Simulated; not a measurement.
Born–Oppenheimer molecular dynamics of Cl4FHHf (7 atoms, charge 0, multiplicity 1). It starts at the highest image of a converged band. Of that band: A vibrational analysis at the climbing image gives one clearly imaginary mode, 433i cm⁻¹, and a faint second one (16i cm⁻¹) that may be numerical noise or a soft torsion: probably a first-order saddle point.

These are results of an electronic-structure code, RKS B3LYP-D4/def2-SVP, not measurements.

```json
{
  "ensemble": "NVE (velocity Verlet)",
  "time step": "0.5 fs",
  "steps asked": "200",
  "starting velocities drawn for": "300 K",
  "seed": "2540"
}
```

Frames 5 fs apart, positions in Å.

Velocities at 35 fs (Å/ps):

```
Hf -1.62 0.83 -0.83
Cl 5.11 0.28 3.04
Cl 2.82 -3.43 4.10
Cl -1.77 -1.40 -0.24
Cl 1.55 0.67 -1.22
F 0.24 -0.56 -3.95
H 12.35 0.21 21.42
```

```xyz
7
Properties=species:S:1:pos:R:3 time_fs=35 energy_less_start_eV=-0.040 T=363
Hf -0.405 0.021 -0.075
Cl 0.145 0.005 2.584
Cl 1.946 -0.134 -0.052
Cl -1.038 1.924 -1.332
Cl -0.875 -1.897 -1.330
F -2.032 -0.007 1.077
H -1.157 0.003 2.628
7
Properties=species:S:1:pos:R:3 time_fs=40 energy_less_start_eV=-0.081 T=425
Hf -0.414 0.025 -0.079
Cl 0.173 0.006 2.601
Cl 1.961 -0.150 -0.032
Cl -1.046 1.917 -1.333
Cl -0.867 -1.893 -1.337
F -2.030 -0.010 1.055
H -1.135 0.004 2.746
7
Properties=species:S:1:pos:R:3 time_fs=45 energy_less_start_eV=-0.107 T=465
Hf -0.424 0.029 -0.084
Cl 0.201 0.008 2.621
Cl 1.977 -0.166 -0.012
Cl -1.051 1.909 -1.333
Cl -0.859 -1.890 -1.343
F -2.024 -0.014 1.029
H -1.081 0.007 2.874
7
Properties=species:S:1:pos:R:3 time_fs=50 energy_less_start_eV=-0.106 T=465
Hf -0.434 0.033 -0.089
Cl 0.229 0.010 2.644
Cl 1.991 -0.180 0.007
Cl -1.056 1.901 -1.334
Cl -0.852 -1.887 -1.350
F -2.018 -0.018 1.003
H -1.011 0.010 3.015
7
Properties=species:S:1:pos:R:3 time_fs=55 energy_less_start_eV=-0.080 T=424
Hf -0.443 0.036 -0.094
Cl 0.258 0.013 2.668
Cl 2.003 -0.192 0.025
Cl -1.059 1.895 -1.336
Cl -0.846 -1.884 -1.357
F -2.015 -0.024 0.979
H -0.959 0.016 3.165
7
Properties=species:S:1:pos:R:3 time_fs=60 energy_less_start_eV=-0.050 T=377
Hf -0.451 0.038 -0.099
Cl 0.286 0.015 2.694
Cl 2.009 -0.203 0.044
Cl -1.061 1.891 -1.340
Cl -0.840 -1.881 -1.365
F -2.017 -0.030 0.962
H -0.854 0.025 3.287
7
Properties=species:S:1:pos:R:3 time_fs=65 energy_less_start_eV=-0.030 T=347
Hf -0.457 0.040 -0.104
Cl 0.316 0.018 2.720
Cl 2.010 -0.211 0.062
Cl -1.063 1.891 -1.347
Cl -0.834 -1.879 -1.374
F -2.028 -0.037 0.953
H -0.801 0.038 3.415
7
Properties=species:S:1:pos:R:3 time_fs=70 energy_less_start_eV=-0.028 T=344
Hf -0.462 0.041 -0.110
Cl 0.345 0.021 2.748
Cl 2.005 -0.218 0.080
Cl -1.063 1.894 -1.356
Cl -0.829 -1.877 -1.384
F -2.044 -0.046 0.952
H -0.709 0.053 3.486
7
Properties=species:S:1:pos:R:3 time_fs=75 energy_less_start_eV=-0.032 T=349
Hf -0.464 0.040 -0.115
Cl 0.375 0.024 2.775
Cl 1.992 -0.222 0.097
Cl -1.063 1.900 -1.367
Cl -0.825 -1.875 -1.395
F -2.061 -0.055 0.956
H -0.671 0.073 3.556
7
Properties=species:S:1:pos:R:3 time_fs=80 energy_less_start_eV=-0.037 T=358
Hf -0.466 0.038 -0.120
Cl 0.404 0.028 2.804
Cl 1.973 -0.225 0.114
Cl -1.062 1.909 -1.380
Cl -0.821 -1.873 -1.407
F -2.074 -0.065 0.962
H -0.632 0.094 3.583
7
Properties=species:S:1:pos:R:3 time_fs=85 energy_less_start_eV=-0.045 T=369
Hf -0.468 0.036 -0.124
Cl 0.433 0.032 2.831
Cl 1.949 -0.225 0.129
Cl -1.060 1.918 -1.393
Cl -0.818 -1.871 -1.419
F -2.079 -0.074 0.967
H -0.610 0.117 3.591
7
Properties=species:S:1:pos:R:3 time_fs=90 energy_less_start_eV=-0.054 T=384
Hf -0.470 0.034 -0.127
Cl 0.461 0.036 2.859
Cl 1.920 -0.223 0.144
Cl -1.056 1.927 -1.407
Cl -0.815 -1.869 -1.433
F -2.072 -0.083 0.970
H -0.616 0.141 3.597
```

Of the whole run (100 fs, mean temperature of the second half 378 K): The conserved energy stayed within 0.0068 meV per atom of its start (net change 0.0037 meV per atom), so the integration is sound. A run of 0.1 ps of so small a system gives no equilibrium averages. The orbitals stay closed-shell, which can raise the energy where a bond breaks towards radicals; this wasn't checked here.

Run time: 8.9 min on 4 threads of Arm Neoverse V2, on a shared host, peak memory 0.35 GiB.
